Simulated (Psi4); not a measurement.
Someone meant to run HF/3-21G in Psi4 1.11 on F$_{6}$Zr, charge -2, singlet, at a GFN2-xTB geometry (such geometries of metal compounds can be far from the true shape) (all electrons, no relativity) (a gas-phase anion, which may not be bound at this level).

The Psi4 input:
```
memory 2 GB

molecule mol {
-2 1
Zr    0.00000000   -0.00000000   -0.00000000
F     2.30894862   -0.97544580   -2.79565268
F    -2.30894862    0.97544580    2.79565268
F    -2.34112882    1.56908108   -2.48103054
F    -1.81281115   -3.26877688   -0.35668707
F     1.81281115    3.26877688    0.35668707
F     2.34112882   -1.56908108    2.48103054
}

set basis 3-21g
set reference rhf
set scf_type pk

energy('scf')
print_variables()
```

What the program printed (banner, timings and long lists left out):

```
   => Loading Basis Set <=

    Name: 3-21G
    Role: ORBITAL
    Keyword: BASIS

         ---------------------------------------------------------
                                   SCF
               by Justin Turney, Rob Parrish, Andy Simmonett
                          and Daniel G. A. Smith
                              RHF Reference
         ---------------------------------------------------------

  ==> Geometry <==

    Molecular point group: ci
    Full point group: Ih

    Geometry (in Angstrom), charge = -2, multiplicity = 1:

       Center              X                  Y                   Z               Mass
    ------------   -----------------  -----------------  -----------------  -----------------
         ZR           0.000000000000     0.000000000000     0.000000000000    89.904697700000
         F            2.308948620000    -0.975445800000    -2.795652680000    18.998403162730
         F           -2.308948620000     0.975445800000     2.795652680000    18.998403162730
         F           -2.341128820000     1.569081080000    -2.481030540000    18.998403162730
         F           -1.812811150000    -3.268776880000    -0.356687070000    18.998403162730
         F            1.812811150000     3.268776880000     0.356687070000    18.998403162730
         F            2.341128820000    -1.569081080000     2.481030540000    18.998403162730

  Running in ci symmetry.

  Rotational constants: A =      0.01573  B =      0.01573  C =      0.01573 [cm^-1]
  Rotational constants: A =    471.70438  B =    471.70438  C =    471.70438 [MHz]
  Nuclear repulsion =  418.406201007239360

  Charge       = -2
  Multiplicity = 1
  Electrons    = 96
  Nalpha       = 48
  Nbeta        = 48

  ==> Algorithm <==

  SCF Algorithm Type is PK.
  DIIS enabled.
  MOM disabled.
  Fractional occupation disabled.
  Guess Type is SAD.
  Energy threshold   = 1.00e-06
  Density threshold  = 1.00e-06
  Integral threshold = 1.00e-12

  ==> Primary Basis <==

  Basis Set: 3-21G
    Blend: 3-21G
    Number of shells: 44
    Number of basis functions: 93
    Number of Cartesian functions: 93
    Spherical Harmonics?: false
    Max angular momentum: 2

  ==> Integral Setup <==

  Using in-core PK algorithm.
   Calculation information:
      Number of atoms:                   7
      Number of AO shells:              44
      Number of primitives:             87
      Number of atomic orbitals:        93
      Number of basis functions:        93

[...]
   @RHF iter  16: -4114.67118658807976   -3.22599e-04   1.82154e-04 DIIS/ADIIS
   @RHF iter  17: -4114.67135262454485   -1.66036e-04   1.55083e-04 DIIS/ADIIS
   @RHF iter  18: -4114.67143480895265   -8.21844e-05   4.31140e-05 DIIS
   @RHF iter  19: -4114.67142916539524    5.64356e-06   6.67239e-05 DIIS
   @RHF iter  20: -4114.67145251522379   -2.33498e-05   2.27599e-05 DIIS
   @RHF iter  21: -4114.67145437198451   -1.85676e-06   2.03926e-05 DIIS
   @RHF iter  22: -4114.67143762824071    1.67437e-05   2.17106e-05 DIIS
   @RHF iter  23: -4114.67143097564804    6.65259e-06   2.02442e-06 DIIS
   @RHF iter  24: -4114.67143095880056    1.68475e-08   1.07088e-06 DIIS
   @RHF iter  25: -4114.67143097339249   -1.45919e-08   5.40003e-07 DIIS
  Energy and wave function converged.

  ==> Post-Iterations <==

    Orbital Energies [Eh]
    ---------------------

    Doubly Occupied:

[...]
    Virtual:

[...]
    Final Occupation by Irrep:
             Ag    Au
    DOCC [    24,   24 ]
    NA   [    24,   24 ]
    NB   [    24,   24 ]

  @RHF Final Energy: -4114.67143097339249

   => Energetics <=

    Nuclear Repulsion Energy =            418.4062010072393605
    One-Electron Energy =               -6558.7685258938072366
    Two-Electron Energy =                2025.6908939131753868
    Total Energy =                      -4114.6714309733924892

Computation Completed

Properties will be evaluated at   0.000000,   0.000000,   0.000000 [a0]

Properties computed using the SCF density matrix

 Multipole Moments:

 ------------------------------------------------------------------------------------
     Multipole            Electronic (a.u.)      Nuclear  (a.u.)        Total (a.u.)
 ------------------------------------------------------------------------------------

 L = 1.  Multiply by 2.5417464519 to convert [e a0] to [Debye]
 Dipole X            :          0.0000000            0.0000000            0.0000000
 Dipole Y            :          0.0000000            0.0000000            0.0000000
 Dipole Z            :          0.0000000            0.0000000            0.0000000
 Magnitude           :                                                    0.0000000

 ------------------------------------------------------------------------------------

  Variable Map:
  ----------------------------------------------------------------------------
[...]
  Array Variable Map:
  ----------------------------------------------------------------------------
[...]
[...]
```

Question: Why isn't this the intended calculation, and what should change?

Answer: Coordinates in bohr were typed where the program reads ångström. The run ends without an error, but with the wrong result: -4114.67143 Eh against -4116.02654 Eh for the correct input (850.3 kcal/mol). Signs: nuclear repulsion 418.41 Eh in place of 790.67 Eh. Mend: convert the coordinates to ångström or declare the unit.
```diff
 -2 1
-Zr    0.00000000   -0.00000000   -0.00000000
-F     2.30894862   -0.97544580   -2.79565268
-F    -2.30894862    0.97544580    2.79565268
-F    -2.34112882    1.56908108   -2.48103054
-F    -1.81281115   -3.26877688   -0.35668707
-F     1.81281115    3.26877688    0.35668707
-F     2.34112882   -1.56908108    2.48103054
+  Zr    0.000000   -0.000000   -0.000000
+  F     1.221843   -0.516184   -1.479396
+  F    -1.221843    0.516184    1.479396
+  F    -1.238872    0.830322   -1.312905
+  F    -0.959298   -1.729762   -0.188751
+  F     0.959298    1.729762    0.188751
+  F     1.238872   -0.830322    1.312905
 }
```
